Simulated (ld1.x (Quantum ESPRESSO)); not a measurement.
Building the TM potential for V (revPBE, scalar-relativistic).

ld1.x (Quantum ESPRESSO) 7.5 input, shortened:

```
&input
   title='V', zed=23., rel=1, dft='REVPBE', iswitch=3,
   config='[Ar] 3d3 4s2 4p0'
 /
 &inputp
   pseudotype=2, tm=.true., lloc=1,
   nlcc=.true., new_core_ps=.true., rcore=0.95
 /
3
4S  1  0   2.00   0.00  1.00  1.00  0.0
3D  3  2   3.00   0.00  1.85  1.85  0.0
4P  2  1   0.00   0.00  2.90  2.90  0.0
 &test
   configts(1)='3d3 4s2 4p0'
 /
```

Q: Does the generator finish with these settings?

A: No. ld1.x (Quantum ESPRESSO) 7.5 stopped with "run_pseudo: Errors in PS-KS equation": the pseudo-atom solver did not find the valence states with the expected number of nodes, which is the usual sign of a ghost state. The 4s radius of 1.00 bohr lies inside the outermost node of the all-electron wave at 1.17 bohr. Before that it printed "Warning: n=1, l=0 expected 0 nodes, found 1".

Cost: the calculation behind this lasted 0.35 s of wall time on one thread (processor not recorded).
